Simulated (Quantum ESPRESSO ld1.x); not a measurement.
Problem. The mean radii <r> (bohr) of the occupied orbitals of an atom or ion are listed with their occupations. Calculated with ld1.x of Quantum ESPRESSO 7.5: scalar-relativistic Kohn-Sham, PW91, spin-unpolarised, spherical densities, point nucleus.

| orbital | occ. | <r> |
|---|---|---|
| 1s | 2 | 0.01479 |
| 2s | 2 | 0.06218 |
| 2p | 6 | 0.05719 |
| 3s | 2 | 0.1604 |
| 3p | 6 | 0.1635 |
| 3d | 10 | 0.1484 |
| 4s | 2 | 0.3501 |
| 4p | 6 | 0.3751 |
| 4d | 10 | 0.3913 |
| 4f | 14 | 0.3971 |
| 5s | 2 | 0.7493 |
| 5p | 6 | 0.8468 |
| 5d | 10 | 1.029 |
| 6s | 2 | 1.706 |
| 6p | 4 | 2.073 |

Name the element and its charge.

Solution. Z = 87, francium, charge +3: Fr3+ in [Hg] 6p4. The 1s radius gives Z: for a bare nucleus <r> = (2 gamma + 1)/(2Z) with gamma = sqrt(1 - (Z/c)^2), 0.01463 bohr for Z = 87, and screening makes it slightly larger (0.01479 here). The occupations add up to 84, and the charge is Z minus that.

The run behind this needed 2 s (wall time) on one thread (processor not recorded).
